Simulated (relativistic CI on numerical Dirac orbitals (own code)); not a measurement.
Sensitivity of the levels of No25+ to α and to the nuclear radius

These numbers are calculated, not measured: Dirac-Coulomb-Breit CI, KLI orbitals optimised for each configuration, derivatives by finite differences, unscaled Slater integrals, QED left out (own radial code, finite nucleus).

Configurations in the expansion (outside the closed core [Kr] 4d10 4f14): 5s2.5p6.5d9, 5s2.5p6.5d8.5f, 5s2.5p5.5d10, 5s2.5p6.5d8.6s, 5s.5p6.5d10, 5s2.5p5.5d9.5f, 5s2.5p6.5d8.6p, 5s2.5p6.5d7.6s2. Levels of other configurations are missing.

With x = (α/α₀)² − 1 an excitation energy changes as ω = ω₀ + qx; K = 2q/ω₀ is the relative enhancement. Terms are leading LS components, so labels can repeat. The field-shift factor is F = δν/δ⟨r²⟩ for the transition from the lowest level.

Lowest level 5s2.5p6.5d9 2D_5/2.

```tsv
Level	ω₀ (cm⁻¹)	q (cm⁻¹)	F (GHz/fm²)
5s2.5p6.5d9 2D_3/2	159955	161900	30.4
5s2.5p5.5d10 2P°_3/2	1212948	140900	125
5s2.5p6.5d8.5f 4F°_5/2	1237240	-12230	116
5s2.5p6.5d8.5f 4F°_7/2	1244948	-7595	118
5s2.5p6.5d8.5f 4D°_3/2	1252982	21950	121
5s2.5p6.5d8.5f 2I°_13/2	1262155	-12930	117
5s2.5p6.5d8.5f 4G°_9/2	1262553	-6390	119
5s2.5p6.5d8.5f 2F°_5/2	1263184	-6623	119
5s2.5p6.5d8.5f 4H°_11/2	1271432	-9260	118
5s2.5p6.5d8.6s 4F_9/2	1276870	-825500	3840
5s2.5p6.5d8.5f 4D°_7/2	1280973	-4482	120
5s2.5p6.5d8.5f 4I°_15/2	1284153	16210	128
5s2.5p6.5d8.5f 2D°_3/2	1284170	-7894	120
```

At this charge energies of transitions that change n are usually good to better than 1 %, and those within a shell (Δn = 0) to a few per cent.

Question: Which transition from the lowest level has the largest |K|?

Answer: 5s2.5p6.5d9 2D_3/2 at 159955 cm⁻¹, K = 2.02.
